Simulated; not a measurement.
An input meant for B4NH5⁻, that is closo-2-NB4 (H on N) with one electron more (charge -1, doublet).

```yaml
crystal:
  periodic: [false, false, false]
  atoms:
    - {symbol: N, position_ang: [-0.102444, 0.505234, 0.613076]}
    - {symbol: B, position_ang: [0.519899, -0.879803, -0.186757]}
    - {symbol: B, position_ang: [0.789585, 0.757848, -0.855863]}
    - {symbol: B, position_ang: [-0.804088, -0.885167, 0.773455]}
    - {symbol: B, position_ang: [-0.680994, 0.126914, -0.968954]}
    - {symbol: H, position_ang: [0.175059, 1.210392, 1.169907]}
    - {symbol: H, position_ang: [1.501091, -1.584000, -0.061024]}
    - {symbol: H, position_ang: [1.632263, 1.355031, -1.196654]}
    - {symbol: H, position_ang: [-1.531766, -1.128996, 1.612184]}
    - {symbol: H, position_ang: [-2.016433, 0.464404, -1.340531]}
basis:
  gaussian: {orbitals: def2-mTZVP}
total_charge: -1
magnetization: {spin_polarized: true, initial_magnetization: 1}
hamiltonian: {xc: {name: r2SCAN}, dispersion: d4}
scf: {lower_state_search: off}
relax: {f_tol: 0.001, max_steps: 2}
```

```sh
$ dft run in.yaml --threads 4 --pin off --events-out ev --progress --plain --max-ram 3916MiB
```

It prints (some lines left out):

```
Functional definition: r2SCAN
1054 factors; their error is unknown
mean field evaluation 1: about -4266.6364 eV, gradient 2.7e1 eV
mean field evaluation 2: about -4256.9601 eV, gradient 4.8e1 eV
mean field evaluation 4: about -4270.9581 eV, gradient 4.1e0 eV
mean field evaluation 8: about -4271.0611 eV, gradient 2.5e-1 eV
mean field evaluation 16: about -4271.0334 eV, gradient 2.4e-3 eV
mean field -4271.03336188 eV, -156.9575810385 hartree, gradient 1.6e-6 eV, S^2 0.764303; 0 other end points of the search recorded, 0 dependent functions left out
reference -4271.03338225 eV, -156.9575817872 hartree; 17, 16 occupied and 93, 94 virtual orbitals, 1054 factors
relax step   1: F+E_penalty+E_count = -4271.08865930 eV  Δ(F+E_penalty+E_count) = +0.000e0 eV  max|allowed force component| = 3.923e0 eV/Å  Δτ_max = 0.0000 Å  (23 SCF iters, accepted)
1054 factors; their error is unknown
mean field evaluation 32: about -4272.2735 eV, gradient 2.0e-1 eV
mean field -4272.27380248 eV, -157.0031663900 hartree, gradient 2.2e-6 eV, S^2 0.758810; 0 other end points of the search recorded, 0 dependent functions left out
reference -4272.27382249 eV, -157.0031671251 hartree; 17, 16 occupied and 93, 94 virtual orbitals, 1054 factors
relax step   2: F+E_penalty+E_count = -4272.32806398 eV  Δ(F+E_penalty+E_count) = -1.239e0 eV  max|allowed force component| = 1.897e0 eV/Å  Δτ_max = 0.1704 Å  (33 SCF iters, accepted)
Error: geometry relaxation did not converge after 2 steps: max|allowed force component| = 1.90e0 eV/Å (threshold 1.0e-3). Raise `relax.max_steps` over both its present limit and 2, loosen `relax.f_tol`, or start from a geometry closer to equilibrium. Where this run's directory can be resumed (`checkpoint.write`), a resume goes on for up to `relax.max_steps` more
```

Task: Something in this input is off. What?

Result: The relaxation is allowed too few steps for its threshold. The SCF steps converged, but the relaxation ran out of steps.

Time and hardware: the run behind this (10 atoms in its input) lasted 4.9 s of wall time on 4 threads of Arm Neoverse V1. The host was shared, and the program was a development build.
